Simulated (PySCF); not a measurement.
# Steps of a relaxation of Nd(Cp)(OH)2

Nd(Cp)(OH)2 (singlet in the valence; each metal's 4f electrons, 3 of them, lie in its core potential, out of spins and levels). PySCF 2.14.0, RKS PBE0, Nd lcecp-1-SVP with ECP49, C def2-SVP, H def2-SVP, O def2-SVP; non-relativistic Hamiltonian with scalar-relativistic core potentials where named; density fitting; no spin-orbit coupling. Origin of the start: template. Columns: position (Å) and force (eV/Å). Energies are counted from the last step; some of the 13 steps are shown. Forces carry noise of the integration grid, about 0.01 to 0.03 eV/Å.

Run from Python with OMP_NUM_THREADS=4. Where DIIS fails, smearing, a level shift and second-order steps follow.
It took 4.8 min on 4 threads of Intel(R) Xeon(R) Processor @ 2.50GHz (Skylake/Cascade Lake) (shared host), from the converged density of the start.

```xyz
15
step 0  E = 0.600 eV
Nd    0.0000    0.0000   -0.4225     0.01    0.02   -4.87
C    -0.6050    1.0479    1.9267    -0.01   -0.37    0.42
C    -1.1836   -0.2516    1.9267     0.20    0.14    0.62
C    -0.1265   -1.2034    1.9267     0.01    0.35    0.32
C     1.1054   -0.4922    1.9267    -0.15    0.21    0.60
C     0.8096    0.8992    1.9267    -0.05   -0.34    0.44
H    -1.1500    1.9919    1.9767    -0.02    0.00   -0.07
H    -2.2497   -0.4782    1.9767     0.01    0.01   -0.11
H    -0.2404   -2.2874    1.9767    -0.01   -0.02   -0.05
H     2.1012   -0.9355    1.9767    -0.01    0.02   -0.10
H     1.5390    1.7092    1.9767     0.02   -0.01   -0.08
O     1.6553    0.0000   -1.9015    -0.56   -0.33    1.25
H     2.4430   -0.3031   -2.3706    -0.33    0.26    0.19
O    -1.6553    0.0000   -1.9015     0.56    0.33    1.25
H    -2.4430    0.3031   -2.3706     0.33   -0.26    0.19
```

```xyz
15
step 4  E = 0.015 eV
Nd    0.0035   -0.0011   -0.6057     0.00    0.02    0.09
C    -0.6006    1.0442    1.9158    -0.01   -0.02   -0.07
C    -1.1826   -0.2431    1.9259     0.03    0.01   -0.08
C    -0.1327   -1.1961    1.9125     0.00    0.00   -0.06
C     1.1007   -0.4946    1.9287    -0.01    0.02   -0.08
C     0.8132    0.8883    1.9191     0.00   -0.02   -0.08
H    -1.1426    1.9912    1.9340    -0.01    0.01    0.03
H    -2.2499   -0.4647    1.9250    -0.02    0.00    0.03
H    -0.2528   -2.2809    1.9432     0.00    0.00    0.03
H     2.0948   -0.9421    1.9352     0.02   -0.01    0.03
H     1.5480    1.6946    1.9350     0.01    0.01    0.03
O     1.7320   -0.0996   -1.7908     0.33   -0.12   -0.08
H     2.5549   -0.2123   -2.2783    -0.28    0.08    0.15
O    -1.7310    0.1010   -1.7814    -0.34    0.12   -0.10
H    -2.5549    0.2151   -2.2681     0.30   -0.09    0.17
```

```xyz
15
step 8  E = 0.002 eV
Nd    0.0041    0.0046   -0.6168     0.00    0.01    0.08
C    -0.6043    1.0426    1.8920     0.00    0.00    0.01
C    -1.1821   -0.2460    1.9002    -0.01    0.00    0.01
C    -0.1292   -1.1962    1.8863     0.00    0.00    0.00
C     1.1021   -0.4906    1.9033     0.00   -0.01    0.01
C     0.8107    0.8910    1.8951     0.00    0.00    0.01
H    -1.1499    1.9874    1.9324     0.01   -0.01   -0.02
H    -2.2496   -0.4699    1.9239     0.02    0.00   -0.02
H    -0.2458   -2.2809    1.9375     0.00    0.01   -0.02
H     2.0978   -0.9358    1.9309    -0.01    0.01   -0.02
H     1.5439    1.6989    1.9374    -0.01   -0.01   -0.02
O     1.7584   -0.1444   -1.7599     0.06   -0.01   -0.01
H     2.5861   -0.2088   -2.2372    -0.03    0.00    0.01
O    -1.7560    0.1431   -1.7515    -0.02    0.01    0.01
H    -2.5862    0.2051   -2.2232    -0.01    0.00   -0.01
```

**Question.** Where does the relaxation end?

**Answer.** It converges at step 12 in C1, nearly Cs:
```xyz
15
step 12  E = 0
Nd    0.0047    0.0105   -0.6071
C    -0.6081    1.0407    1.8928
C    -1.1811   -0.2498    1.8980
C    -0.1245   -1.1957    1.8820
C     1.1040   -0.4859    1.9011
C     0.8073    0.8945    1.8954
H    -1.1572    1.9836    1.9220
H    -2.2475   -0.4778    1.9075
H    -0.2369   -2.2812    1.9187
H     2.1011   -0.9273    1.9145
H     1.5373    1.7052    1.9262
O     1.7681   -0.1605   -1.7373
H     2.5892   -0.2290   -2.2236
O    -1.7643    0.1581   -1.7314
H    -2.5920    0.2146   -2.2085
```

**Question.** How did the contacts change?

**Answer.** 
```csv
contact,start (Å),end (Å)
Nd1–C6 (Cp),2.642,2.773
Nd1–O12 (OH),2.220,2.101
Nd1–O14 (OH),2.220,2.101
Nd1–C4 (Cp),2.643,2.769
```


No frequency check is given that shows the relaxed geometry to be a minimum. An lcecp potential fixes the number of 4f electrons, so in runs with it no electron can move into or out of that shell.
